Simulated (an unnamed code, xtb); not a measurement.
Final energies of C2H4FSi (charge -1), multiplicity 1 in kcal/mol relative to the start "C/C=[Si-]\F", each level at its own relaxed geometry (xtb for GFN2-xTB, else the unnamed code in def2-TZVPD; the unnamed code runs restricted). Saddle points were followed down their imaginary modes. A star marks a level that ends at another structure (bonds, symmetry or shape) than B3LYP (VWN5)-D3(BJ). These are local relaxations, not a global search.

Each isomer stands in the conformation that its start led to.

The structure taken as zero, at B3LYP (VWN5)-D3(BJ)/def2-TZVPD:

```xyz
8

C      0.1992    -0.7403    -0.2001
Si     1.9317    -0.7242     0.0892
F      2.2422     0.8533     0.6491
C     -0.8359     0.3424    -0.0205
H     -0.1929    -1.6926    -0.5713
H     -0.3719     1.2625     0.3483
H     -1.6260     0.0730     0.7001
H     -1.3597     0.6020    -0.9555
```
Charge -1, spin multiplicity 1.

| start | ends at B3LYP (VWN5)-D3(BJ) as | GFN2-xTB | B3LYP (VWN5)-D3(BJ) |
|---|---|---|---|
| F[Si@H]1[CH-]C1 | same bonds (C1) | 1.1* | 33.0 |
| C/[C-]=[SiH]/F | same bonds, stereoisomer C/[C-]=[SiH]\F (Cs) | 3.7* | 39.6 |
| C=C[SiH-]F | same bonds (C1) | -12.6 | 2.7 |
| F[C@@H]1C[SiH-]1 | same bonds (C1) | 27.0 | 48.6 |
| [CH2-]C(F)=[SiH2] | same bonds (C1) | -433.2* | 42.2 |
| [H]/[Si-]=C\CF | same bonds (C1) | 27.6* | 45.0 |
| C/C=[Si-]\F | same bonds (Cs) | 0.0 | 0.0 |
| C=[SiH][CH-]F | same bonds (C1) | 34.3* | 67.5 |

* F[Si@H]1[CH-]C1, GFN2-xTB: same bonds (C1); against B3LYP (VWN5)-D3(BJ): C–Si 1.82/1.88 against 1.72/1.85 Å; sorted bond angles differing by up to 20°; H–C–C–Si torsions 110/111/115° against 109/114/139°.
* C/[C-]=[SiH]/F, GFN2-xTB: same bonds (Cs); against B3LYP (VWN5)-D3(BJ): C–Si 1.72 against 1.66 Å; sorted bond angles differing by up to 32°; C–C–Si–F torsions 180° against 0°.
* [CH2-]C(F)=[SiH2], GFN2-xTB: same bonds (Cs); against B3LYP (VWN5)-D3(BJ): H–Si 1.20 against 1.53 Å; C–Si 1.72 against 1.93 Å; sorted bond angles differing by up to 26°; F–C–Si–H torsions 91° against 67/164°. The −433.2 kcal/mol is an unphysical collapse of GFN2-xTB, not the energy of a real isomer: the energy fell by 478 kcal/mol during the relaxation, most of it in the first step, and the Si–H bonds end far too short. It should be left out of any ranking.
* [H]/[Si-]=C\CF, GFN2-xTB: complex of C2H4Si + F (closest contact C···F 2.1 Å, total charge -1) (C1).
* C=[SiH][CH-]F, GFN2-xTB: same bonds (C1); against B3LYP (VWN5)-D3(BJ): C–Si 1.78/1.80 against 1.74/1.75 Å; sorted bond angles differing by up to 10°; C–Si–C–F torsions 141° against 172°.

C=C[SiH-]F at B3LYP (VWN5)-D3(BJ), [CH2-]C(F)=[SiH2] at B3LYP (VWN5)-D3(BJ): The run left the plane of its flat start without a push: numerical noise or an electronic solution of lower symmetry broke it.
